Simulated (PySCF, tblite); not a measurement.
Isomers of [C8H18P]- (charge -1), one GFN2-xTB conformer each. Single-point energies are computed at PBE0/pcSseg-1 (PySCF, gas phase, no added dispersion term), electronic only.

Task: Rank them by PBE0/pcSseg-1 energy, lowest first (kcal/mol).
A. `CC([P-]C(C)(C)C)(C)C`
B. `[CH3:1][CH2:2][CH2:3][CH2:4][P-:5][C:6]([CH3:7])([CH3:8])[CH3:9]` (charge -1) with C1–C2–C3–C4 179°, C2–C3–C4–P5 178°, C3–C4–P5–C6 165°
C. `[CH3:1][CH2:2][C@H:3]([CH3:4])[P-:5][C:6]([CH3:7])([CH3:8])[CH3:9]` (charge -1) with C1–C2–C3–C4 -170°, C2–C3–P5–C6 -134°
D. `[CH3:1][CH2:2][CH2:3][P-:4][C:5]([CH3:6])([CH3:7])[CH2:8][CH3:9]` (charge -1) with C1–C2–C3–P4 -176°, C2–C3–P4–C5 -170°, C3–P4–C5–C6 -168°, P4–C5–C8–C9 56°

Result: C (0.0), B (1.6), D (1.7), A (2.8).

Neighbours under 5.0 kcal/mol apart (CC[C@H](C)[P-]C(C)(C)C and CCCC[P-]C(C)(C)C; CCCC[P-]C(C)(C)C and CCC[P-]C(C)(C)CC; CCC[P-]C(C)(C)CC and CC(C)(C)[P-]C(C)(C)C) can change places with a better method, another conformer or zero-point energy. GFN2-xTB itself gives, in the same order: 0.0, 0.3, 0.7, 2.5. Both levels put the same isomer lowest; measured from each level's own lowest isomer, the values differ by up to 1.3 kcal/mol (CCCC[P-]C(C)(C)C: 0.3 against 1.6).

Task: What happens when harmonic zero-point energies from GFN2-xTB frequencies are added?

Result: 
```tsv
SMILES	ZPE (kcal/mol)	electronic (kcal/mol)	with ZPE (kcal/mol)
CC[C@H](C)[P-]C(C)(C)C	150.3	0.0	0.0
CCCC[P-]C(C)(C)C	150.7	1.6	1.9
CCC[P-]C(C)(C)CC	150.6	1.7	2.0
CC(C)(C)[P-]C(C)(C)C	150.1	2.8	2.6
```

The zero-point energies span 0.6 kcal/mol. The order is unchanged.

Task: As an exercise, what shares would exp(−E/RT) give at 2000 K from these electronic energies alone (no entropy, no degeneracies)?

Result: RT = 3.974 kcal/mol: CC[C@H](C)[P-]C(C)(C)C 35.5 %, CCCC[P-]C(C)(C)C 23.7 %, CCC[P-]C(C)(C)CC 23.1 %, CC(C)(C)[P-]C(C)(C)C 17.7 %.

Wall times with 27 atoms in the input, where recorded: PBE0/pcSseg-1 NMR shielding in PySCF (4 runs), 72 s to 3.1 min each. They ran on one thread of AMD EPYC 7R43 or Arm Neoverse V1 (where recorded). The times give a sense of scale. Some hosts were shared with other jobs, which can slow a run.
